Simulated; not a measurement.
**Nudged elastic band run: B10N9**

Input:

```yaml
crystal:
  lattice:
    - [7.53, 0.0, 0.0]
    - [-3.765, 6.521171, 0.0]
    - [0.0, 0.0, 12.0]
  atoms:
    - { symbol: B, position: [-0.00327852, 0.00428619, 0.08162066] }
    - { symbol: "N", position: [0.2175782, 0.11471512, 0.08076947] }
    - { symbol: B, position: [0.00087, 0.3350782, 0.08076742] }
    - { symbol: "N", position: [0.2190541, 0.44862899, 0.07561765] }
    - { symbol: B, position: [0.00087263, 0.67764561, 0.0807803] }
    - { symbol: "N", position: [0.21905564, 0.78227636, 0.07560302] }
    - { symbol: B, position: [0.3300948, 0.00443103, 0.07919145] }
    - { symbol: "N", position: [0.54909108, 0.1116546, 0.08371361] }
    - { symbol: B, position: [0.33009559, 0.33751374, 0.0792087] }
    - { symbol: "N", position: [0.54909207, 0.44929019, 0.08373259] }
    - { symbol: B, position: [0.33010228, 0.6709783, 0.07627271] }
    - { symbol: "N", position: [0.55144468, 0.78164869, 0.07704643] }
    - { symbol: B, position: [0.6606398, 0.00340261, 0.08098904] }
    - { symbol: "N", position: [0.88497648, 0.11523298, 0.08233385] }
    - { symbol: B, position: [0.65318314, 0.33250829, 0.10760145], spin: 0.06 }
    - { symbol: "N", position: [0.89022768, 0.45103922, 0.09117283] }
    - { symbol: B, position: [0.66064424, 0.66909303, 0.08099064] }
    - { symbol: "N", position: [0.88497324, 0.78159551, 0.08233272] }
    - { symbol: B, position: [0.82888707, 0.42034545, 0.21775487], spin: 0.18 }
magnetization:
  spin_polarized: true
basis:
  ecutwfc: 420.0
kpoints:
  mp_grid: { grid: [2, 2, 1] }
hamiltonian:
  xc: lda
scf:
  occupations: { method: gaussian, width: 0.02 }
  lower_state_search: "off"
neb:
  images: 7
  f_tol: 0.05
  initial_path: idpp
  max_iterations: 42
  optimiser: lbfgs
  final_atoms:
    - { symbol: B, position: [0.00087264, 0.01097896, 0.0807803] }
    - { symbol: "N", position: [0.21905565, 0.11560971, 0.07560302] }
    - { symbol: B, position: [-0.00327851, 0.33761954, 0.08162066] }
    - { symbol: "N", position: [0.21757821, 0.44804847, 0.08076947] }
    - { symbol: B, position: [0.00087001, 0.66841155, 0.08076742] }
    - { symbol: "N", position: [0.21905411, 0.78196234, 0.07561765] }
    - { symbol: B, position: [0.33010229, 0.00431165, 0.07627271] }
    - { symbol: "N", position: [0.55144469, 0.11498204, 0.07704643] }
    - { symbol: B, position: [0.33009481, 0.33776438, 0.07919145] }
    - { symbol: "N", position: [0.54909109, 0.44498795, 0.08371361] }
    - { symbol: B, position: [0.3300956, 0.67084709, 0.0792087] }
    - { symbol: "N", position: [0.54909208, 0.78262354, 0.08373259] }
    - { symbol: B, position: [0.66064425, 0.00242638, 0.08099064] }
    - { symbol: "N", position: [0.88497325, 0.11492886, 0.08233272] }
    - { symbol: B, position: [0.66063981, 0.33673596, 0.08098904] }
    - { symbol: "N", position: [0.88497649, 0.44856633, 0.08233385] }
    - { symbol: B, position: [0.65318315, 0.66584164, 0.10760145] }
    - { symbol: "N", position: [0.89022769, 0.78437257, 0.09117283] }
    - { symbol: B, position: [0.82888708, 0.7536788, 0.21775487] }
  order_check: true
```

Run as:

```bash
$ dft run input.yaml --threads 2 --pin off --max-ram 5120MiB --backend cpu --events-out ev --progress --plain --runs-dir out
```

Output, in part (warnings, iteration lines):

```
NEB end point (image 0): max|allowed force component| = 1.161e-2 eV/Å (the criterion of neb.relax_end_points is 1.000e-2)
NEB end point (image 8): max|allowed force component| = 1.161e-2 eV/Å (the criterion of neb.relax_end_points is 1.000e-2)
NEB iter   1: max|band force component| = 1.422e0 eV/Å  barrier→ = 0.8996 eV  barrier← = 0.8996 eV  Δτ_max = 0.0247 Å  (141 SCF iters)
NEB iter   2: max|band force component| = 1.304e0 eV/Å  barrier→ = 0.7437 eV  barrier← = 0.7437 eV  Δτ_max = 0.0403 Å  (72 SCF iters)
NEB iter   3: max|band force component| = 1.002e0 eV/Å  barrier→ = 0.6328 eV  barrier← = 0.6328 eV  Δτ_max = 0.0629 Å  (74 SCF iters)
NEB iter   4: max|band force component| = 5.798e-1 eV/Å  barrier→ = 0.5485 eV  barrier← = 0.5485 eV  Δτ_max = 0.1058 Å  (76 SCF iters)
NEB iter   5: max|band force component| = 5.709e-1 eV/Å  barrier→ = 0.5034 eV  barrier← = 0.5034 eV  Δτ_max = 0.0385 Å  (81 SCF iters)
NEB iter   6: max|band force component| = 6.222e-1 eV/Å  barrier→ = 0.4565 eV  barrier← = 0.4565 eV  Δτ_max = 0.0089 Å  (74 SCF iters)
NEB iter   7: max|band force component| = 5.145e-1 eV/Å  barrier→ = 0.4363 eV  barrier← = 0.4363 eV  Δτ_max = 0.0525 Å  (56 SCF iters)
NEB iter   8: max|band force component| = 3.032e-1 eV/Å  barrier→ = 0.3950 eV  barrier← = 0.3950 eV  CI = image 4  Δτ_max = 0.0061 Å  (68 SCF iters)
[... lines left out ...]
Error: NEB band did not converge after 42 iterations: max|band force component| = 7.49e-2 eV/Å (threshold 5.0e-2); raise `neb.max_iterations` in a new run, which can start from the last band evaluated (`neb.initial_path`, with `crystal.atoms` and `neb.final_atoms` set to its first and last images), …
```

The run ended unconverged. The band didn't meet its force threshold, so its energies are provisional: the largest band force was still 0.07 eV/Å, and over the last iterations the top stayed at 0.37 eV. Limits of this set-up: coarse k mesh, slab without dipole correction.

Final band (atoms are numbered from 1 in the order of the input):

| image | path coordinate (Å) | energy (eV) | B15–B19 (Å) | N16–B19 (Å) | B17–B19 (Å) |
| --- | --- | --- | --- | --- | --- |
| 0 | 0.00 | 0.00 | 1.75 | 1.57 | 3.19 |
| 1 | 0.46 | 0.09 | 1.89 | 1.57 | 2.94 |
| 2 | 0.92 | 0.01 | 2.33 | 1.58 | 3.10 |
| 3 | 1.38 | 0.22 | 2.46 | 1.85 | 2.88 |
| 4 | 1.82 | 0.37 | 2.70 | 2.20 | 2.70 |
| 5 | 2.27 | 0.22 | 2.88 | 2.48 | 2.46 |
| 6 | 2.73 | 0.01 | 3.10 | 2.70 | 2.33 |
| 7 | 3.19 | 0.09 | 2.94 | 2.67 | 1.89 |
| 8 | 3.65 | 0.00 | 3.19 | 3.01 | 1.75 |

Time of the run: 37 min on 2 threads of Arm Neoverse V2 (shared host), peak memory 2 GiB.
